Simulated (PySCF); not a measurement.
PySCF job for C6H6O, SMILES C#CC1OCC=1C, r2SCAN-D4/def2-SVP. The structure is a stationary point at r2SCAN-D4/def2-SVP. The structure was generated by enumeration, and PubChem lists no compound with its InChIKey, so it may never have been made.

```python
import numpy as np
from pyscf import gto, scf, dft, df
from pyscf.hessian import thermo

mol = gto.M(
    atom='''
    C    -0.39607665    2.85091495   -0.00000000
    C    -0.08445276    1.67256493    0.00000000
    C     0.25781585    0.30558846   -0.00000000
    C    -0.37369378   -0.89985479    0.00000000
    C    -1.76261075   -1.40248442   -0.00000000
    C     1.00477311   -1.50852455    0.00000000
    O     1.57365329   -0.15871639   -0.00000000
    H    -0.66732718    3.89057713    0.00000000
    H    -1.97584500   -2.02602894    0.88643886
    H    -1.97584501   -2.02602894   -0.88643887
    H    -2.47300952   -0.56246137    0.00000000
    H     1.31413510   -2.05777713    0.90547783
    H     1.31413510   -2.05777712   -0.90547783
    ''',
    basis='def2-SVP',
    charge=0,
    spin=0,
    max_memory=1600,
    verbose=3,
)
mf = dft.RKS(mol, xc='r2scan').density_fit(auxbasis='def2-universal-jkfit')
mf.disp = 'd4'
mf.grids.level = 4
mf.conv_tol = 1e-11
mf.max_cycle = 100
mf.kernel()

# [left out here: the lines that compute and print the analytic Hessian (its translational invariance restored by hand, since the grid's response is missing), thermochemistry and intensities]
```

Program output:

```
converged SCF energy = -306.93011778015

WARN: MGGA Hessian is sensitive to dft grids. grids.level 4 may not be dense enough.


WARN: DFTD4 does not support analytical Hessian, using finite difference.


WARN: Mole.unit (angstrom) is changed to Bohr

Mode                                 0                   1                   2
Irrep
Freq [cm^-1]                      129.3087            134.7832            173.2083
Reduced mass [au]                   3.5914              1.1215              2.3609
Force const [Dyne/A]                0.0354              0.0120              0.0417
Char temp [K]                     186.0464            193.9231            249.2081
Normal mode                   x     y     z       x     y     z       x     y     z
       0   C                -0.16 -0.07  0.00   -0.00 -0.00 -0.06   -0.00  0.00  0.11
       1   C                 0.03 -0.02 -0.00    0.00 -0.00  0.02    0.00  0.00 -0.08
       2   C                 0.07 -0.01 -0.00    0.00  0.00  0.05    0.00  0.00 -0.13
       3   C                 0.03  0.02 -0.00    0.00  0.00  0.04   -0.00  0.00 -0.04
       4   C                -0.01  0.14  0.00   -0.00  0.00 -0.01    0.00 -0.00  0.00
       5   C                 0.00 -0.03  0.00   -0.00 -0.00 -0.03   -0.00 -0.00  0.12
       6   O                 0.06 -0.05 -0.00    0.00 -0.00  0.02    0.00 -0.00 -0.04
       7   H                -0.30 -0.10  0.00   -0.00 -0.00 -0.12   -0.00 -0.00  0.24
       8   H                -0.07  0.16  0.00    0.14 -0.44 -0.29    0.10 -0.15 -0.08
       9   H                -0.07  0.16 -0.00   -0.14  0.44 -0.29   -0.10  0.15 -0.08
      10   H                 0.07  0.21 -0.00    0.00  0.00  0.51   -0.00 -0.00  0.22
      11   H                -0.02 -0.04  0.00    0.03 -0.05 -0.06   -0.08  0.16  0.25
      12   H                -0.02 -0.04 -0.00   -0.03  0.05 -0.06    0.08 -0.16  0.25
Mode                                 3                   4                   5
Irrep
[...]
       4   C                -0.00  0.00 -0.11    0.01 -0.08  0.00   -0.00  0.00 -0.03
       5   C                 0.00 -0.00 -0.09   -0.00 -0.03  0.00   -0.00  0.00  0.06
       6   O                -0.00  0.00  0.03   -0.11 -0.03 -0.00    0.00 -0.00 -0.05
       7   H                -0.00  0.00  0.00    0.04 -0.01  0.00   -0.00 -0.00 -0.00
       8   H                 0.36  0.21  0.14   -0.22  0.07  0.05    0.09  0.06  0.04
       9   H                -0.36 -0.21  0.14   -0.22  0.07 -0.05   -0.09 -0.06  0.04
      10   H                -0.00 -0.00  0.24    0.22  0.11  0.00   -0.00 -0.00  0.07
      11   H                -0.10  0.23  0.09    0.24  0.11 -0.00   -0.46 -0.46 -0.06
      12   H                 0.10 -0.23  0.09    0.24  0.11  0.00    0.46  0.46 -0.06
Mode                                18                  19                  20
Irrep
Freq [cm^-1]                     1193.4899           1264.3301           1330.6677
Reduced mass [au]                   2.5175              2.3117              2.8586
Force const [Dyne/A]                2.1128              2.1772              2.9823
Char temp [K]                    1717.1662           1819.0895           1914.5345
Normal mode                   x     y     z       x     y     z       x     y     z
       0   C                 0.01 -0.06  0.00   -0.00  0.02  0.00    0.01 -0.05  0.00
       1   C                 0.01 -0.02 -0.00   -0.01  0.00  0.00    0.01 -0.01  0.00
       2   C                -0.09  0.11  0.00    0.12 -0.01 -0.00   -0.07  0.14  0.00
       3   C                 0.01  0.10  0.00    0.13 -0.06  0.00    0.14 -0.03 -0.00
       4   C                -0.01 -0.05 -0.00   -0.04  0.03  0.00   -0.02  0.02  0.00
       5   C                 0.12 -0.05  0.00    0.03  0.04  0.00   -0.09 -0.01  0.00
       6   O                -0.00  0.01 -0.00   -0.10  0.01 -0.00    0.02 -0.02  0.00
       7   H                 0.01 -0.07 -0.00    0.01  0.02 -0.00    0.01 -0.06 -0.00
       8   H                -0.15  0.05  0.04   -0.07 -0.09 -0.08   -0.18 -0.09 -0.11
       9   H                -0.15  0.05 -0.04   -0.07 -0.09  0.08   -0.18 -0.09  0.11
      10   H                 0.08  0.03  0.00   -0.23 -0.13 -0.00   -0.22 -0.15  0.00
      11   H                -0.25 -0.28 -0.00   -0.36 -0.07  0.06    0.22  0.07 -0.06
      12   H                -0.25 -0.28  0.00   -0.36 -0.07 -0.06    0.22  0.07  0.06
Mode                                21                  22                  23
Irrep
Freq [cm^-1]                     1392.1963           1440.9102           1446.3133
Reduced mass [au]                   1.5737              1.0400              1.1414
Force const [Dyne/A]                1.7971              1.2722              1.4067
Char temp [K]                    2003.0605           2073.1490           2080.9228
Normal mode                   x     y     z       x     y     z       x     y     z
       0   C                -0.01  0.02 -0.00   -0.00  0.00 -0.00    0.00 -0.01  0.00
       1   C                 0.00  0.00 -0.00   -0.00  0.00 -0.00    0.00  0.00  0.00
       2   C                -0.01 -0.06  0.00    0.00 -0.00  0.00   -0.04  0.02 -0.00
       3   C                -0.07  0.02 -0.00    0.00 -0.00 -0.02    0.02  0.01 -0.00
       4   C                 0.14  0.04 -0.00   -0.00 -0.00 -0.05   -0.02 -0.01 -0.00
       5   C                 0.02 -0.01  0.00   -0.00  0.00  0.00    0.03 -0.08  0.00
       6   O                 0.02  0.00 -0.00   -0.00  0.00  0.00    0.01 -0.02 -0.00
       7   H                -0.01  0.02  0.00   -0.00  0.00  0.00   -0.00 -0.01 -0.00
       8   H                -0.42  0.01 -0.14   -0.42  0.24  0.04    0.04  0.07  0.07
       9   H                -0.42  0.01  0.14    0.42 -0.24  0.04    0.04  0.07 -0.07
      10   H                -0.30 -0.33  0.00   -0.00 -0.00  0.70   -0.01 -0.00  0.00
      11   H                -0.02  0.05  0.04    0.02 -0.00 -0.00   -0.17  0.49  0.39
      12   H                -0.02  0.05 -0.04   -0.02  0.00 -0.00   -0.17  0.49 -0.39
Mode                                24                  25                  26
Irrep
Freq [cm^-1]                     1454.1153           1722.1825           2195.8747
Reduced mass [au]                   1.0660              9.5457              6.2820
Force const [Dyne/A]                1.3280             16.6808             17.8468
Char temp [K]                    2092.1482           2477.8372           3159.3748
Normal mode                   x     y     z       x     y     z       x     y     z
       0   C                 0.00 -0.01 -0.00   -0.01  0.04 -0.00   -0.04  0.15  0.00
       1   C                -0.00 -0.00 -0.00    0.01 -0.00  0.00    0.06 -0.22  0.00
       2   C                 0.00  0.02  0.00   -0.06 -0.17 -0.00   -0.01  0.05 -0.00
       3   C                -0.04  0.02 -0.00    0.14  0.16 -0.00   -0.00 -0.00 -0.00
       4   C                -0.00  0.04 -0.00   -0.04 -0.02  0.00    0.00 -0.00  0.00
       5   C                 0.02 -0.02  0.00   -0.02  0.01  0.00    0.00 -0.00  0.00
       6   O                 0.01 -0.00  0.00   -0.01 -0.00 -0.00   -0.00  0.00 -0.00
       7   H                 0.00 -0.01  0.00   -0.02  0.05 -0.00   -0.07  0.28 -0.00
       8   H                -0.04 -0.49 -0.37   -0.05 -0.05 -0.03   -0.00  0.00  0.00
       9   H                -0.04 -0.49  0.37   -0.05 -0.05  0.03   -0.00  0.00 -0.00
      10   H                 0.30  0.28  0.00    0.04  0.05  0.00   -0.00 -0.00 -0.00
      11   H                -0.03  0.06  0.06    0.05  0.01 -0.03    0.00  0.00  0.01
      12   H                -0.03  0.06 -0.06    0.05  0.01  0.03    0.00  0.00 -0.01
Mode                                27                  28                  29
Irrep
Freq [cm^-1]                     3009.9837           3048.3220           3079.2273
Reduced mass [au]                   1.0387              1.0567              1.1019
Force const [Dyne/A]                5.5446              5.7855              6.1555
Char temp [K]                    4330.6964           4385.8567           4430.3225
Normal mode                   x     y     z       x     y     z       x     y     z
       0   C                -0.00  0.00  0.00   -0.00  0.00 -0.00   -0.00  0.00  0.00
       1   C                 0.00 -0.00  0.00    0.00 -0.00  0.00    0.00 -0.00  0.00
       2   C                 0.00  0.00 -0.00   -0.00  0.00  0.00   -0.00  0.00 -0.00
       3   C                -0.00 -0.00 -0.00   -0.00 -0.00 -0.00    0.00 -0.00  0.00
       4   C                -0.04 -0.03 -0.00   -0.00 -0.00  0.00    0.00 -0.00 -0.09
       5   C                -0.00  0.00 -0.00    0.03 -0.06  0.00    0.00 -0.00  0.00
       6   O                -0.00  0.00  0.00    0.00 -0.00 -0.00    0.00 -0.00 -0.00
       7   H                 0.00 -0.00  0.00   -0.00  0.00  0.00   -0.00  0.00 -0.00
       8   H                 0.11  0.35 -0.51    0.01  0.02 -0.03   -0.12 -0.39  0.53
       9   H                 0.11  0.35  0.51    0.01  0.02  0.03    0.12  0.39  0.53
      10   H                 0.25 -0.31 -0.00    0.02 -0.02 -0.00   -0.00  0.00 -0.02
      11   H                 0.01 -0.02  0.03   -0.19  0.33 -0.57    0.00  0.00 -0.00
      12   H                 0.01 -0.02 -0.03   -0.19  0.33  0.57   -0.00 -0.00 -0.00
Mode                                30                  31                  32
Irrep
Freq [cm^-1]                     3119.2176           3137.8643           3475.5581
Reduced mass [au]                   1.1115              1.1012              1.1559
Force const [Dyne/A]                6.3714              6.3884              8.2262
Char temp [K]                    4487.8596           4514.6882           5000.5543
Normal mode                   x     y     z       x     y     z       x     y     z
       0   C                 0.00 -0.00  0.00   -0.00  0.00 -0.00   -0.03  0.10 -0.00
       1   C                 0.00 -0.00 -0.00    0.00 -0.00 -0.00    0.01 -0.03 -0.00
       2   C                 0.00  0.00 -0.00    0.00  0.00  0.00   -0.00  0.00  0.00
       3   C                 0.00 -0.00 -0.00   -0.00 -0.00  0.00    0.00  0.00  0.00
       4   C                 0.00 -0.00 -0.00    0.04 -0.08  0.00    0.00 -0.00 -0.00
       5   C                 0.00 -0.00 -0.09   -0.00 -0.00  0.00   -0.00 -0.00 -0.00
       6   O                -0.00 -0.00  0.00   -0.00  0.00  0.00   -0.00  0.00  0.00
       7   H                -0.00  0.00  0.00   -0.00  0.00 -0.00    0.23 -0.89  0.00
       8   H                -0.00 -0.00  0.00    0.05  0.14 -0.22   -0.00 -0.00  0.00
       9   H                 0.00  0.00  0.00    0.05  0.14  0.22   -0.00 -0.00 -0.00
      10   H                -0.00  0.00  0.00   -0.56  0.66  0.00   -0.00  0.00  0.00
      11   H                 0.19 -0.33  0.55   -0.00  0.00 -0.00    0.00  0.00 -0.00
      12   H                -0.19  0.33  0.55   -0.00  0.00  0.00    0.00  0.00  0.00
temperature 298.1500 [K]
pressure 101325.00 [Pa]
Rotational constants [GHz] 4.41456 2.20851 1.50036
Symmetry number 1
Zero-point energy (ZPE) 0.09927 [Eh]   260646.428 [J/mol]
                           tot       elec      trans        rot        vib
Entropy [J/mol/K]       345.381      0.000    165.423    115.009     64.949
Cv [J/mol/K]            106.685      0.000     12.472     12.472     81.742
Cp [J/mol/K]            114.999      0.000     20.786     12.472     81.742
Internal energy [J/mol]                      3718.434   3718.434 272014.841
Internal energy [Eh]   -306.82368  -306.93012
Enthalpy [J/mol]                             6197.391   3718.434 272014.841
Enthalpy [Eh]          -306.82274
Gibbs free energy [J/mol]                  -43123.587 -30571.389 252650.397
Gibbs free energy [Eh] -306.86196
mode   freq/cm-1   IR/(km/mol)
   1      129.31         1.342
   2      134.78         1.826
   3      173.21         8.029
   4      248.86         0.502
   5      298.51         5.685
   6      386.27         2.404
   7      522.19         0.620
   8      602.13        34.474
   9      641.97         2.597
  10      654.83        16.688
  11      700.51        33.452
  12      728.74         0.762
  13      924.50         6.301
  14      935.51         3.043
  15      948.71        26.688
  16     1043.69         0.251
  17     1085.62        88.681
  18     1107.09         0.345
  19     1193.49        23.422
  20     1264.33        39.776
  21     1330.67        23.958
  22     1392.20         3.711
  23     1440.91         9.403
  24     1446.31         5.862
  25     1454.12         7.619
  26     1722.18         0.258
  27     2195.87         5.081
  28     3009.98        39.056
  29     3048.32        34.311
  30     3079.23        12.328
  31     3119.22        12.649
  32     3137.86         6.109
  33     3475.56       106.312
max |gradient| / (hartree/bohr): 0.0002927975044942125
APT charges: [-0.3371  0.0123  0.4336  0.0165  0.0309  0.2341 -0.6186  0.2298 -0.0143
 -0.0143  0.0147  0.0026  0.0026]
```

The run converged.

Cost: roughly 13 core-minutes.
